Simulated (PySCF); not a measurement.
An unknown is described by computed data only.

Elements present: C, H and N. Monoisotopic mass: 95.0735 u.

| Property | Result |
| --- | --- |
| Rotational structure | rotational constants A, B, C: 6.265, 1.417, 1.251 GHz [GFN2-xTB] |
| 13C NMR | chemical shifts (computed TMS as zero) by class: 144.3 (1 C), 127.6 (1 C), 126.7 (1 C), 45.0 (1 C), 24.2 (1 C), 19.5 (1 C) ppm [GIAO PBE0/pcSseg-1] |
| Triplet | lowest triplet excitation (Tamm–Dancoff): 4.45 eV [TDA PBE0/def2-SVPD] |
| Polarisability | 75.3 au [PBE0/def2-SVPD] |
| NMR, other nuclei | isotropic shieldings of nuclei other than C and H, by class: -29 (1 N) ppm [GIAO PBE0/pcSseg-1] |
| UV, first state | lowest singlet excitation: 7.34 eV (169 nm, f = 0.033) [TDDFT PBE0/def2-SVPD] |

Gas-phase values; electronic properties from PySCF, density fitting. Levels stand in brackets. One conformer (not necessarily the lowest) at the GFN2-xTB geometry, without solvent, vibrations or thermal averaging. NMR classes are plain means over equivalent atoms (diastereotopic ones count apart unless rotation or inversion swaps them), as if these changed places fast.

Q: Which formula fits the mass and the elements?

A: C6H9N (calculated 95.0735). No other formula that holds each of these elements comes within 0.0003 u with a fitting electron parity and a possible valence count.

Q: What is the compound? Reason from the data.

A: Numbering: `[CH2:1]=[CH:2][CH2:3][C@H:4]([CH3:5])[C:6]#[N:7]`. Its formula, C6H9N, gives 3 degrees of unsaturation: 0 rings and 3 π bonds in the structure found. 6 carbons fall into 6 classes; from least to most shielded: alkene CH carbon [C2] (144.3 ppm), nitrile carbon [C6] (127.6 ppm), terminal =CH2 carbon [C1] (126.7 ppm), allylic carbon [C3] (45.0 ppm), sp3 carbon next to a nitrile [C4] (24.2 ppm), methyl carbon [C5] (19.5 ppm). The other shieldings belong to: -29 ppm, nitrile nitrogen [N7]. The optimised geometry has point group C1 and is an asymmetric top. Structure: `C=CC[C@H](C)C#N`. Computed isomers that give other values at the same levels: `C=CC(C)(C)C#N` (13C chemical shifts (computed TMS as zero) by class: 149.0 (1 C), 127.9 (1 C), 123.6 (1 C), 35.6 (1 C), 30.9 (2 C) ppm); `C/C=C(/C)CC#N` (rotational constant A: 3.123 GHz; this holds for the one conformer computed); `CC(C)=C(C)C#N` (13C chemical shifts (computed TMS as zero) by class: 163.9 (1 C), 124.7 (1 C), 109.8 (1 C), 28.7 (1 C), 22.0 (1 C), 19.4 (1 C) ppm). The assignments are read from this structure; whether some other isomer fits the data as well wasn't checked. The mirror image fits equally.

The values belong to the conformer `[CH2:1]=[CH:2][CH2:3][C@H:4]([CH3:5])[C:6]#[N:7]`: C1–C2–C3–C4 120°, C2–C3–C4–C5 -65°.

Timing: 5 timed runs behind this (inputs of 16 atoms) took 20 to 54 s of wall time each (median 38 s), on one thread (processor not recorded). For example: PBE0/pcSseg-1 NMR shielding (3 runs), 20 to 54 s each; TDDFT PBE0/def2-SVPD, 38 s. The times give a sense of scale, and aren't a controlled comparison.
